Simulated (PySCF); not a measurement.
C$_{3}$H$_{9}$OSi (SMILES CCO[SiH]C), doublet, at a GFN2-xTB geometry.

PySCF was given this input:
```python
from pyscf import gto, scf, dft

mol = gto.M(
    atom='''
C     2.413781   -1.131151   -0.465780
C     1.147269   -0.353684   -0.782340
O     0.506801    0.004755    0.419592
Si   -0.867033    0.837626    0.648921
C    -2.401071   -0.017945   -0.080477
H     2.918154   -1.414504   -1.386085
H     2.166424   -2.027547    0.097067
H     3.082052   -0.519751    0.135069
H     1.389507    0.553881   -1.349270
H     0.468260   -0.964909   -1.389830
H    -0.744351    2.205082    0.135746
H    -2.508866   -1.035983    0.285274
H    -3.308839    0.521102    0.170346
H    -2.338164   -0.065489   -1.168359
''',
    basis='sto-3g',
    charge=0,
    spin=1,
    verbose=3,
)

mf = dft.UKS(mol)
mf.xc = 'mn12l'
mf.kernel()
mf.analyze()
```

Question: What does this run give for the HOMO energy, dipole moment, number of basis functions, total energy, nuclear repulsion energy?

Answer: 
- HOMO energy: -1.11 eV
- dipole moment: 0.24 D
- number of basis functions: 38
- total energy: -477.4209 Eh
- nuclear repulsion energy: 231.2617 Eh

These values belong to the state on which the SCF converged, which isn't shown to be the lowest.
